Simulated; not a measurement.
Input (CCSD(T)/def2-SVPD):

Input:
```yaml
crystal:
  periodic: [false, false, false]
  atoms:
    - {symbol: Zn, position_ang: [-0.35662410, -0.64163584, -0.28468032]}
    - {symbol: S, position_ang: [0.57711211, 1.17392582, 0.45907469]}
    - {symbol: H, position_ang: [1.46492907, 0.46626226, 1.19521433]}
basis:
  gaussian:
    orbitals: def2-SVPD
total_charge: 1
magnetization: {spin_polarized: false}
correlation: {method: ccsd_t, electrons: outside_noble_gas}
output: {forces: true}
```

End of the output:

```
mean field evaluation 1: about -59189.5229 eV, gradient 3.1e1 eV
mean field evaluation 2: about -59189.6095 eV, gradient 3.1e1 eV
mean field evaluation 4: about -59192.5772 eV, gradient 2.8e0 eV
mean field evaluation 8: about -59192.6061 eV, gradient 2.0e-1 eV
mean field evaluation 16: about -59191.6836 eV, gradient 1.8e1 eV
mean field -59192.60649479 eV, -2175.2881664938 hartree, gradient 3.0e-6 eV, S^2 0.000000; 0 other end points of the search recorded, 0 dependent functions left out
14 core orbitals not correlated
reference -59192.60649479 eV, -2175.2881664938 hartree; 9, 9 occupied and 46, 46 virtual orbitals, 641 factors
densities: 0.16 GiB planned
second order -11.54427612 eV of doubles, -0.00000000 eV of singles
coupled cluster: 0.13 GiB planned
cycle   1  -11.07639358 eV  change    4.7e-1 eV  update   9.1e-2
cycle   2  -11.40476493 eV  change   -3.3e-1 eV  update   3.3e-2
cycle   3  -11.46790924 eV  change   -6.3e-2 eV  update   1.7e-2
cycle   4  -11.45604383 eV  change    1.2e-2 eV  update   5.7e-3
cycle   5  -11.45493349 eV  change    1.1e-3 eV  update   2.7e-3
cycle   6  -11.45545621 eV  change   -5.2e-4 eV  update   8.7e-4
cycle   7  -11.45541275 eV  change    4.3e-5 eV  update   3.6e-4
cycle   8  -11.45545997 eV  change   -4.7e-5 eV  update   1.3e-4
cycle   9  -11.45553278 eV  change   -7.3e-5 eV  update   4.4e-5
cycle  10  -11.45551383 eV  change    1.9e-5 eV  update   1.4e-5
cycle  11  -11.45552016 eV  change   -6.3e-6 eV  update   5.3e-6
cycle  12  -11.45552245 eV  change   -2.3e-6 eV  update   1.7e-6
perturbative correction -0.37845367 eV, -0.0139079160 hartree
the calculation of the forces begins
Total energy: -59204.44047092 eV, -2175.7230570951 hartree
Atom 0 at    -0.356624    -0.641636    -0.284680 Å, force    -0.137220    -0.277169    -0.109178 eV/Å
Atom 1 at     0.577112     1.173926     0.459075 Å, force     0.040020     0.365539     0.028454 eV/Å
Atom 2 at     1.464929     0.466262     1.195214 Å, force     0.097200    -0.088369     0.080724 eV/Å
Dipole moment:    -0.312585    -0.830810    -0.246332 e Å
```
